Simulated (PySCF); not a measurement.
Ga(Cl)(SH)2 (ClGaH2S2), SMILES [SH][Ga]([SH])[Cl]. Heavy atoms are numbered as in [Ga:1]([Cl:2])([SH:3])[SH:5]. Hydrogens are named by the atom that carries them.

Geometry optimised at PBE0-D3(BJ)/def2-SVP. The structure was generated by enumeration; whether it is a known compound was not checked. Other conformers were not sampled.

All values below come from HF/def2-TZVP (PySCF).

ESP charges are fitted to the potential on shells at 1.4 to 2.0 van der Waals radii. Atomic charges (e), one atom of each kind:

```
atom     ESP fit  meta-Löwdin  Mulliken    IAO
-------  -------  -----------  --------  -----
Ga1         0.53         0.71      0.77   0.80
Cl2        -0.21        -0.34     -0.36  -0.36
S3 (SH)    -0.33        -0.27     -0.36  -0.30
H on S3     0.17         0.09      0.15   0.08
```
